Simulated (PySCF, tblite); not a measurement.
Isomers of C8H14NP, one GFN2-xTB conformer each. Single-point energies are computed at PBE0/pcSseg-1 (PySCF, gas phase, no added dispersion term), electronic only.

```json
{"SMILES": "C#CP(C(=C)C)N(C)CC", "GFN2-xTB relative energy (kcal/mol)": "22.9"}
{"SMILES": "CC#CP1(=NC)CCCC1", "GFN2-xTB relative energy (kcal/mol)": "0.0"}
```

Conformers: `[CH:1]#[C:2][P:3]([C:4](=[CH2:5])[CH3:6])[N:7]([CH3:8])[CH2:9][CH3:10]` with C2–P3–C4–C5 -129°, C2–P3–N7–C8 62°, P3–N7–C9–C10 155°; `[CH3:1][C:2]#[C:3][P:4]1(=[N:5][CH3:6])[CH2:7][CH2:8][CH2:9][CH2:10]1` with C3–P4–C7–C8 109°, P4–C7–C8–C9 -33°, C7–C8–C9–C10 51°, C8–C9–C10–P4 -43°.

Task: What does PBE0/pcSseg-1 give for the same structures?

Result: 
```csv
SMILES,PBE0/pcSseg-1 E (Eh),PBE0/pcSseg-1 (kcal/mol),GFN2-xTB (kcal/mol),point group
CC#CP1(=NC)CCCC1,-708.66620,0.0,0.0,C1
C#CP(C(=C)C)N(C)CC,-708.63915,17.0,22.9,C1
```

Both levels put the same isomer lowest. As drawn, the higher has a C=C bond outside aromatic rings, which the lower lacks.

Task: Which frontier levels, dipoles and rotational constants go with these structures?

Result: 
```json
{"SMILES": "CC#CP1(=NC)CCCC1", "HOMO (eV, PBE0/pcSseg-1)": "-5.72", "LUMO (eV)": "0.12", "dipole (D)": "3.65", "A, B, C (MHz)": "1297, 879.7, 632.7"}
{"SMILES": "C#CP(C(=C)C)N(C)CC", "HOMO (eV, PBE0/pcSseg-1)": "-5.83", "LUMO (eV)": "-0.57", "dipole (D)": "1.03", "A, B, C (MHz)": "1324, 1003, 721.2"}
```

Task: What happens when harmonic zero-point energies from GFN2-xTB frequencies are added?

Result: 
```csv
SMILES,ZPE (kcal/mol),electronic (kcal/mol),with ZPE (kcal/mol)
CC#CP1(=NC)CCCC1,125.1,0.0,0.0
C#CP(C(=C)C)N(C)CC,123.7,17.0,15.6
```

The zero-point energies span 1.4 kcal/mol. The order is unchanged.

Wall-clock times with 24 atoms in the input, where recorded: PBE0/pcSseg-1 NMR shielding in PySCF (2 runs), 58 to 75 s each. They ran on one thread of Arm Neoverse V2 (where recorded). Some hosts were shared, so the times are rough.
